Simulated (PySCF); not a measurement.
# PaH: from constants to spectrum

UHF-CCSD(T) constants of PaH, triplet, about 2.0 electrons in the 5f shell (Mulliken), real f orbitals that mix terms (basis Pa ANO-RCC-VDZP, H ANO-RCC-VDZP; spin-free X2C with a Gaussian nucleus; PySCF 2.14; masses 231.0359 and 1.0078 u):

| Quantity | Value |
| --- | --- |
| ωe | 1509.4 cm⁻¹ |
| ωexe | 17.3 cm⁻¹ |
| Be | 4.0455 cm⁻¹ |
| αe | 0.0734 cm⁻¹ |
| De to Pa (5f2 6d1 7s2) + H | 3.06 eV |

Problem. What force constant and bond length do these constants imply?

Solution. Reduced mass μred = 1.0034 u; k = 5.8918×10⁻⁷·μred·ωe² (u, cm⁻¹, mdyn/Å) = 1.35 mdyn/Å; Re = √(16.8576/(μred·Be)) (u, cm⁻¹, Å) = 2.038 Å.

Problem. Estimate the centrifugal constant D from the Kratzer relation and find the Dunham coefficient a1.

Solution. D = 4Be³/ωe² = 0.000116 cm⁻¹; a1 = −1 − αeωe/(6Be²) = -2.13.

Correlated steps freeze 34 core orbitals. Correlated levels converge slowly with the basis: in double zeta they bind strong bonds too weakly, by up to about 1 eV, and carry superposition errors of some tenths. These are scalar-relativistic numbers at best; spin–orbit coupling would shift them, the dissociation energy most. The state is the lowest single determinant that the PBE0 search found; with open d or f shells the true ground state can be another one.
